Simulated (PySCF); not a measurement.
How the electrostatic solvation energy scales with the dielectric constant

System: CH8ClNSi2 (SMILES N[SiH2]C[SiH2]Cl), singlet, geometry from GFN2-xTB. Level: M062X/6-31G (PySCF). Sums are taken with unrounded values, so a last digit can differ.

IEF-PCM at a fixed geometry gives E(solvent) - E(gas) = -6.72 kcal/mol in methanol (ε = 32.613). Other solvents: dichloromethane (ε = 8.93), tetrahydrofuran (ε = 7.4257), chloroform (ε = 4.7113).

Q: Estimate the other solvents by scaling with f(ε) = (ε - 1)/(2ε + 1) (Onsager, for a dipole).

A: f = 0.4774 for methanol; each estimate is -6.72 × f(ε)/0.4774.
| solvent | f(ε) | estimate (kcal/mol) | IEF-PCM run (kcal/mol) |
|---|---|---|---|
| dichloromethane | 0.4205 | -5.92 | -5.82 |
| tetrahydrofuran | 0.4054 | -5.71 | -5.59 |
| chloroform | 0.3561 | -5.01 | -4.85 |
The scaling leaves out higher multipoles, the cavity's shape and the solute's polarisation. Cavity and dispersion terms are in neither column.
